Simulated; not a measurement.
Reactions of `O[SiH]`.

Isolated molecules relaxed with PBE0-D4/def2-TZVP; ΔE leaves out vibrations. CCSD(T)/CBS adds triple-zeta CCSD(T) − MP2 to the extrapolated MP2 energy (def2 sets, frozen cores). Small cases extrapolate CCSD(T) itself. Functionals use def2-TZVPP. B3LYP here is the variant with VWN-RPA as its local correlation; programs differ in this. One conformer a species, not always the lowest.

```json
{"reaction": "`O[SiH]` + H₂ → `[SiH2]` + H₂O", "PBE0-D4 (kcal/mol)": "27.3", "r2SCAN-D4 (kcal/mol)": "30.4", "B3LYP-D4 (kcal/mol)": "29.0", "ωB97M-V (kcal/mol)": "29.0"}
{"reaction": "`O[SiH]` + `[SiH3]N[SiH3]` → `[SiH]N([SiH3])[SiH3]` + H₂O", "PBE0-D4 (kcal/mol)": "2.9", "r2SCAN-D4 (kcal/mol)": "4.4", "B3LYP-D4 (kcal/mol)": "4.1", "ωB97M-V (kcal/mol)": "4.7"}
{"reaction": "`O[SiH]` + `C=C1[SiH2]C1O` → `O[Si]O` + `C=C1C[SiH2]1`", "PBE0-D4 (kcal/mol)": "-76.3", "r2SCAN-D4 (kcal/mol)": "-75.6", "B3LYP-D4 (kcal/mol)": "-74.7", "ωB97M-V (kcal/mol)": "-82.5"}
{"reaction": "`O[SiH]` + `OB([SiH3])Cl` → `[SiH]Cl` + `OB(O)[SiH3]`", "PBE0-D4 (kcal/mol)": "-5.5", "r2SCAN-D4 (kcal/mol)": "-4.5", "B3LYP-D4 (kcal/mol)": "-5.4", "ωB97M-V (kcal/mol)": "-5.0"}
```

Problem. Give the CCSD(T)/CBS values in the same order. (An estimate is asked.)

Solution. The calculation gave: 28.0, 3.1, -79.5, -4.5 kcal/mol.

Largest T1 diagnostic: 0.023, for `C=C1[SiH2]C1O`.

Extrapolated directly: `O[SiH]` + H₂ → `[SiH2]` + H₂O; `O[SiH]` + `[SiH3]N[SiH3]` → `[SiH]N([SiH3])[SiH3]` + H₂O.

Wall times of runs on species here (2 to 11 atoms): PBE0-D4/def2-TZVPP single point (12 runs), 0.05 to 8.5 s each on 2 to 4 threads; PBE0-D4/def2-TZVP vibrational analysis (11 runs), 0.15 s to 2.8 min each on 2 to 4 threads, plus one NVIDIA H100 GPU for one of the runs. They ran on various AMD EPYC, Arm Neoverse and Intel Xeon processors (where recorded). Some hosts and some GPUs were shared, and the program was a development build.
